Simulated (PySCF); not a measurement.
Isomers of C4H14InN, mass 191.017 u with the commonest isotopes. The calculation used PySCF 2.14.0, PBE0-D3(BJ)/def2-SVP geometry optimisation, gas phase, def2 core potentials past Kr. One conformer each, none proved a minimum here; rigid rotors. Atoms past krypton carry def2 core potentials.

Question: Order these by rotational constant C, largest first.
A. `[H][In]([H])([H])<-[N](C)(C)CC` (In(NMe2Et)H3)
B. `C[NH2]->[In]([CH3])([CH3])[CH3]` (In(NH2Me)Me3)
C. In(NH2tBu)H3 (`[H][In]([H])([H])<-[NH2]C(C)(C)C`)

Answer: B (1385 MHz), A (1022 MHz), C (773.4 MHz).

Question: Order these by dipole moment, smallest first.
A. In(NH2Me)Me3 (`C[NH2]->[In]([CH3])([CH3])[CH3]`)
B. In(NMe2Et)H3, `[H][In]([H])([H])<-[N](C)(C)CC`
C. In(NH2tBu)H3, `[H][In]([H])([H])<-[NH2]C(C)(C)C`

Answer: A (4.27 D), B (4.43 D), C (5.09 D).

Question: Order these by rotational constant B, smallest first.
A. `[H][In]([H])([H])<-[N](C)(C)CC` (In(NMe2Et)H3)
B. In(NH2Me)Me3 (`C[NH2]->[In]([CH3])([CH3])[CH3]`)
C. In(NH2tBu)H3 (`[H][In]([H])([H])<-[NH2]C(C)(C)C`)

Answer: C (774.7 MHz), A (1201 MHz), B (1400 MHz).

```json
{"SMILES": "[H][In]([H])([H])<-[N](C)(C)CC", "point group": "C1", "Ia (u·Å²)": "189.36", "Ib (u·Å²)": "420.81", "Ic (u·Å²)": "494.29", "κ": "-0.78", "μa (D)": "4.35", "μb (D)": "0.82", "μc (D)": "0.02"}
{"SMILES": "C[NH2]->[In]([CH3])([CH3])[CH3]", "point group": "near Cs", "Ia (u·Å²)": "237.86", "Ib (u·Å²)": "360.90", "Ic (u·Å²)": "364.86", "κ": "-0.96", "μa (D)": "3.77", "μb (D)": "0.21", "μc (D)": "1.99"}
{"SMILES": "[H][In]([H])([H])<-[NH2]C(C)(C)C", "point group": "near Cs", "Ia (u·Å²)": "121.55", "Ib (u·Å²)": "652.36", "Ic (u·Å²)": "653.48", "κ": "-1.00", "μa (D)": "4.93", "μb (D)": "0.03", "μc (D)": "1.27"}
```

Timing: 3 timed runs behind this (PBE0-D3(BJ)/def2-SVP geometry optimisation; inputs of 20 atoms) needed 99 s to 3.3 min of wall time each, on one thread of Arm Neoverse V1 or Arm Neoverse V2. The hosts were shared with other jobs.
